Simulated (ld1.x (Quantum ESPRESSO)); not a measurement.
PBEsol ultrasoft dataset for Np, fully relativistic all-electron reference.

```json
{"Element": "Np (Z = 93)", "Generator": "ld1.x (Quantum ESPRESSO) 7.5", "Type": "ultrasoft", "Functional": "PBEsol", "Relativity": "fully relativistic", "Frozen core": "[Xe] 4f14 5d10", "Valence charge": "15", "Reference configuration": "5f5 6s2 6p6 6d0 7s2 7p0", "Partial waves": "6s (bound): rcut 2.15, rcutus 2.40 bohr; 7s (bound): rcut 2.15, rcutus 2.40 bohr; 6p (bound): rcut 2.35, rcutus 2.65 bohr; 7p (bound, empty): rcut 2.35, rcutus 2.65 bohr; 6d (bound, empty): rcut 2.65, rcutus 3.55 bohr; 6d channel at 0.95 Ry: rcut 2.65, rcutus 3.55 bohr; 5f (bound): rcut 1.15, rcutus 1.60 bohr; 5f channel at 0.5 Ry: rcut 1.15, rcutus 1.60 bohr", "Local potential": "all-electron potential smoothed inside 2.35 bohr (lloc = -1)", "Core correction": "Bessel-smoothed model core, default radius (core density twice the valence density)", "Augmentation charge": "PSQ, radius 1.10 bohr"}
```

Open shells are filled in proportion to 2j + 1 (rel_dist='average').

(1) Does this generation succeed?

Results:

(1) No. ld1.x (Quantum ESPRESSO) 7.5 stopped with "chargeps: negative rho": the spherical valence density built from the smooth waves and the augmentation charge turned negative at some radius.

Run time: the calculation behind this lasted 0.4 s of wall time on one thread (processor not recorded).
